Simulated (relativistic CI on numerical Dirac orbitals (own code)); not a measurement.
**Line list: Electric-dipole lines, Fl LXXVI**

Calculated at this level of theory: Dirac-Coulomb-Breit CI, separate exchange-only KLI orbitals for each configuration, QED by a radiative potential, unscaled Slater integrals (own radial code, finite nucleus).

CI space (outside the closed core [Ar] 3d10): 4s²4p⁶4d³, 4s²4p⁶4d²4f, 4s²4p⁵4d⁴, 4s4p⁶4d⁴, 4s4p⁶4d³4f, 4s²4p⁶4d4f5s, 4s²4p⁶4d²5s, 4s²4p⁶4d²5p, 4s²4p⁵4d³5s, 4s²4p⁶4d²5d, 4s²4p⁶4d4f², 4s²4p⁶4f³, 4s4p⁶4d4f³, 4s²4p⁶4f²5s, 4s²4p⁶4f²5p, 4s²4p⁶4d5s², 4s²4p⁶4f5s², 4s4p⁶4d4f5s², 4s²4p⁶5s²5p. Double excitations out of closed p, d and f shells are left out; levels of such configurations are missing from the list, as are those of other unlisted configurations, and high levels can miss mixing partners. These lack a partner that the ground configuration has and come out too high: 4s²4p⁵4d³5s, 4s²4p⁶4d²5d.

```
λ vac (nm)                  Lower                      Upper   A (s⁻¹)        gf  Branching (%)
    2.0799    4s²4p⁶4d³ ²D3/2 [1]    4s²4p⁶4d²4f ⁴G°5/2 [41]  1.36e+13  5.31e+00           99.7
    2.0850    4s²4p⁶4d³ ⁴F5/2 [2]   4s²4p⁶4d²4f ⁴G°7/2 [110]  4.39e+12  2.29e+00           38.0
    2.0851    4s²4p⁶4d³ ⁴F5/2 [2]   4s²4p⁶4d²4f ⁴G°5/2 [109]  8.43e+12  3.30e+00           61.3
    2.0869    4s²4p⁶4d³ ⁴P3/2 [3]   4s²4p⁶4d²4f ⁴D°3/2 [113]  8.18e+12  2.14e+00           61.8
    2.0933    4s²4p⁶4d³ ⁴P1/2 [5]   4s²4p⁶4d²4f ⁴D°1/2 [116]  1.08e+13  1.42e+00           85.1
    2.0984    4s²4p⁶4d³ ⁴P3/2 [3]   4s²4p⁶4d²4f ⁴G°5/2 [109]  5.19e+12  2.05e+00           37.7
    2.0993    4s²4p⁶4d³ ²D3/2 [1]    4s²4p⁶4d²4f ²D°3/2 [40]  1.21e+13  3.21e+00           99.9
    2.1016    4s²4p⁶4d³ ²H9/2 [4]   4s²4p⁶4d²4f ²H°9/2 [112]  6.00e+12  3.97e+00           44.1
    2.1017    4s²4p⁶4d³ ⁴P1/2 [5]   4s²4p⁶4d²4f ⁴D°3/2 [113]  4.38e+12  1.16e+00           33.1
    2.1036    4s²4p⁶4d³ ²G7/2 [6]   4s²4p⁶4d²4f ²H°9/2 [112]  7.57e+12  5.02e+00           55.7
    2.1120    4s²4p⁶4d³ ⁴F7/2 [9]   4s²4p⁶4d²4f ²F°5/2 [188]  3.34e+12  1.34e+00           30.0
    2.1142    4s²4p⁶4d³ ²G7/2 [6]   4s²4p⁶4d²4f ⁴G°7/2 [110]  6.02e+12  3.23e+00           52.2
    2.1212    4s²4p⁶4d³ ⁴F7/2 [9]   4s²4p⁶4d²4f ²F°7/2 [186]  4.61e+12  2.49e+00           41.9
    2.1246    4s²4p⁶4d³ ²D5/2 [7]   4s²4p⁶4d²4f ²P°3/2 [123]  9.72e+12  2.63e+00           96.5
    2.1269    4s²4p⁶4d³ ²D5/2 [7]   4s²4p⁶4d²4f ²D°5/2 [122]  9.12e+12  3.71e+00           79.8
    2.1285   4s²4p⁶4d³ ⁴P5/2 [13]   4s²4p⁶4d²4f ⁴P°3/2 [192]  1.01e+13  2.75e+00           91.1
    2.1285    4s²4p⁶4d³ ²H9/2 [4]  4s²4p⁶4d²4f ²I°11/2 [108]  1.01e+13  8.21e+00          100.0
    2.1356    4s²4p⁶4d³ ⁴F7/2 [9]   4s²4p⁶4d²4f ⁴G°9/2 [185]  3.82e+12  2.61e+00           35.3
    2.1464   4s²4p⁶4d³ ⁴P5/2 [13]   4s²4p⁶4d²4f ²F°5/2 [188]  4.29e+12  1.78e+00           38.5
    2.1514   4s²4p⁶4d³ ⁴F9/2 [10]   4s²4p⁶4d²4f ⁴G°9/2 [185]  5.48e+12  3.80e+00           50.7
    2.1571   4s²4p⁶4d³ ⁴F9/2 [10]  4s²4p⁶4d²4f ²H°11/2 [184]  4.15e+12  3.48e+00           44.5
    2.1573    4s²4p⁶4d³ ²D5/2 [7]   4s²4p⁶4d²4f ²G°7/2 [117]  5.96e+12  3.33e+00           60.1
    2.1629    4s²4p⁶4d³ ⁴F5/2 [2]   4s²4p⁶4d²4f ⁴D°3/2 [105]  5.75e+12  1.61e+00           68.6
    2.1631    4s²4p⁶4d³ ⁴P3/2 [3]   4s²4p⁶4d²4f ⁴P°1/2 [107]  7.94e+12  1.11e+00           82.7
    2.1681   4s²4p⁶4d³ ²D3/2 [17]   4s²4p⁶4d²4f ²F°5/2 [197]  7.94e+12  3.36e+00           91.3
    2.1709    4s²4p⁶4d³ ⁴F5/2 [2]   4s²4p⁶4d²4f ²F°7/2 [103]  2.66e+12  1.50e+00           39.5
    2.1720   4s²4p⁶4d³ ²F5/2 [16]   4s²4p⁶4d²4f ²G°7/2 [189]  4.18e+12  2.36e+00           53.8
    2.1745    4s²4p⁶4d³ ⁴P3/2 [3]   4s²4p⁶4d²4f ²F°5/2 [106]  2.21e+12  9.38e-01           28.6
    2.1836  4s²4p⁶4d³ ²H11/2 [14]  4s²4p⁶4d²4f ²H°11/2 [184]  5.17e+12  4.43e+00           55.4
    2.1840   4s²4p⁶4d³ ²F7/2 [15]   4s²4p⁶4d²4f ²G°9/2 [187]  6.61e+12  4.73e+00           82.2
    2.1915    4s²4p⁶4d³ ²G7/2 [6]   4s²4p⁶4d²4f ²F°5/2 [106]  4.57e+12  1.97e+00           59.2
    2.1955    4s²4p⁶4d³ ²H9/2 [4]   4s²4p⁶4d²4f ²G°9/2 [104]  4.17e+12  3.02e+00           63.8
    2.1976    4s²4p⁶4d³ ²G7/2 [6]   4s²4p⁶4d²4f ²G°9/2 [104]  2.36e+12  1.71e+00           36.1
    2.1988  4s²4p⁶4d³ ²H11/2 [14]  4s²4p⁶4d²4f ²I°13/2 [183]  5.85e+12  5.94e+00          100.0
    2.2004    4s²4p⁶4d³ ²H9/2 [4]   4s²4p⁶4d²4f ²F°7/2 [103]  3.01e+12  1.75e+00           44.8
    2.2180    4s²4p⁶4d³ ²D3/2 [1]    4s²4p⁶4d²4f ²P°1/2 [38]  6.36e+12  9.38e-01           99.8
    2.2763  4s²4p⁶4d³ ²H11/2 [14]     4s²4p⁵4d⁴ ²G°9/2 [179]  6.20e+12  4.82e+00           86.5
    2.2854   4s²4p⁶4d³ ⁴F9/2 [10]     4s²4p⁵4d⁴ ⁴D°7/2 [176]  5.20e+12  3.26e+00           72.4
    2.2949   4s²4p⁶4d³ ²F7/2 [15]     4s²4p⁵4d⁴ ²D°5/2 [180]  5.05e+12  2.39e+00           80.9
    2.3025    4s²4p⁶4d³ ²H9/2 [4]      4s²4p⁵4d⁴ ²F°7/2 [96]  1.50e+12  9.52e-01           75.8
    2.3153    4s²4p⁶4d³ ²H9/2 [4]      4s²4p⁵4d⁴ ²F°7/2 [94]  2.05e+12  1.31e+00           61.7
    2.3658  4s²4p⁶4d³ ²H11/2 [14]    4s²4p⁵4d⁴ ²H°11/2 [170]  2.89e+12  2.91e+00           85.1
    2.8035    4s²4p⁶4d³ ⁴F7/2 [9]   4s²4p⁶4d²4f ²H°9/2 [128]  1.10e+12  1.29e+00           79.9
    2.8174   4s²4p⁶4d³ ⁴F9/2 [10]  4s²4p⁶4d²4f ²H°11/2 [130]  1.31e+12  1.86e+00           91.2
    2.8180  4s²4p⁶4d³ ²H11/2 [14]  4s²4p⁶4d²4f ²I°13/2 [134]  1.20e+12  2.00e+00          100.0
```

Terms are leading LS components. Brackets give the number of a level in order of energy, since labels repeat. The list gives strong lines, with weight on those to low levels, without lines whose two gauges differ by over a factor of 2.5, among the lowest 200 of 2172 levels, so that lines to higher ones, which can be the strongest, are missing. Levels whose partners in the same complex of configurations lie outside the list can be far off, and so can their lines. Rates are taken at the computed energies, electric ones in the length gauge.

At this charge energies of transitions that change n are usually good to better than 1 %, and those within a shell (Δn = 0) to a few per cent.

LS names give the leading component of a level, which can be under half, so a name can repeat, a term be missing and a line seem to break the LS rules.

The calculation behind this needed 2.1 s on one thread of Intel Xeon Platinum 8375C (Ice Lake). The host was shared with other jobs.
